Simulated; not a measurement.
Pd I, 46 electrons, occupied as [Kr] 4d10.

Method: scalar-relativistic Kohn-Sham, PBEsol, spin-polarised, spherical densities, point nucleus; computed with a radial shooting solver on a logarithmic mesh with Libxc functionals.

Energy parts (eV):
| part | energy |
|---|---|
| total | -137238.783 |
| kinetic | 142340.786 |
| electron-nucleus | -331709.150 |
| Hartree | 55977.992 |
| exchange-correlation | -3848.410 |

Orbitals (lengths in bohr, moments of r in powers of bohr; <r^-3> diverges for s and p1/2):
orbital  occ.  eigenvalue (eV)  <r^-3>      <r^4>
1s          2        -24152.57       -  4.889e-06
2s          2        -3526.473       -  0.0008762
2p          6        -3162.245    3502  0.0006276
3s          2        -635.4692       -    0.04172
3p          6        -515.7692   617.7    0.04486
3d         10        -325.4988   84.10    0.04395
4s          2         -85.2481       -      1.570
4p          6         -51.1411   99.06      2.528
4d         10          -4.0506   6.765      27.79

The highest occupied level is 4d at -4.051 eV. The density falls to 0.001 e/bohr^3 at r = 4.07 bohr.

The run behind this took 0.23 s of wall time on one thread (processor not recorded).
